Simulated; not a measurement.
All-electron atom: Sg14+ in [Rn] 5f5 7p1 (not the ground configuration).

Method: Dirac Kohn-Sham, PBE, spin-unpolarised, spherical densities, finite nucleus; open shells are shared between the two j in proportion to 2j + 1; Fermi nuclear charge, rms radius 5.97 fm (estimated from 0.836 A^(1/3) + 0.57 fm); computed with a radial shooting solver on a logarithmic mesh with Libxc functionals.

Energy parts (hartree):
part                        energy
total                  -40676.3872
kinetic                 54902.4806
electron-nucleus      -108691.5582
Hartree                 13727.7658
exchange-correlation     -615.0753

Orbitals (lengths in bohr, moments of r in powers of bohr; r(max) is where P^2 peaks; r(90%) holds 90 % of the orbital's charge):
orbital	occ.	eigenvalue (hartree)	<r>	r(90%)	<r^2>	r(max)
1s1/2	2	-6079.227	0.01088	0.0205	0.0001705	0.006081
2s1/2	2	-1212.171	0.04471	0.0718	0.002447	0.03845
2p1/2	2	-1177.914	0.03523	0.0611	0.001613	0.02596
2p3/2	4	-885.0595	0.04757	0.0775	0.002764	0.03693
3s1/2	2	-328.0436	0.1176	0.175	0.01601	0.1098
3p1/2	2	-311.6657	0.1093	0.167	0.01410	0.1004
3p3/2	4	-241.7471	0.1312	0.197	0.02007	0.1218
3d3/2	4	-216.0907	0.1122	0.175	0.01479	0.09256
3d5/2	6	-203.3488	0.1184	0.183	0.01633	0.09794
4s1/2	2	-98.75438	0.2526	0.362	0.07224	0.2430
4p1/2	2	-90.92457	0.2486	0.361	0.07058	0.2376
4p3/2	4	-71.40089	0.2894	0.417	0.09516	0.2772
4d3/2	4	-59.14761	0.2815	0.416	0.09127	0.2633
4d5/2	6	-55.81497	0.2927	0.431	0.09846	0.2738
4f5/2	6	-39.71891	0.2728	0.417	0.08605	0.2257
4f7/2	8	-38.75883	0.2780	0.424	0.08925	0.2301
5s1/2	2	-32.27516	0.5018	0.705	0.2816	0.4869
5p1/2	2	-28.87217	0.5118	0.724	0.2941	0.4933
5p3/2	4	-23.35857	0.5886	0.831	0.3882	0.5671
5d3/2	4	-18.30915	0.6225	0.892	0.4376	0.5887
5d5/2	6	-17.46192	0.6447	0.923	0.4691	0.6096
5f5/2	2.14286	-11.46143	0.7270	1.07	0.6050	0.6567
5f7/2	2.85714	-11.27255	0.7385	1.09	0.6238	0.6672
6s1/2	2	-12.72626	0.9636	1.34	1.029	0.9385
6p1/2	2	-11.39563	1.009	1.41	1.132	0.9780
6p3/2	4	-9.84782	1.144	1.59	1.451	1.114
7p1/2	0.333333	-6.09310	1.781	2.45	3.510	1.795
7p3/2	0.666667	-5.50761	1.964	2.69	4.264	1.997

The highest occupied level is 7p3/2 at -149.87 eV. Summed over all electrons, <r^2> = 27.66 bohr^2, which gives a Langevin (diamagnetic) susceptibility term of -21.9 x 10^-6 cm^3/mol.

The calculation behind this took 0.33 s of wall time on one thread (processor not recorded).
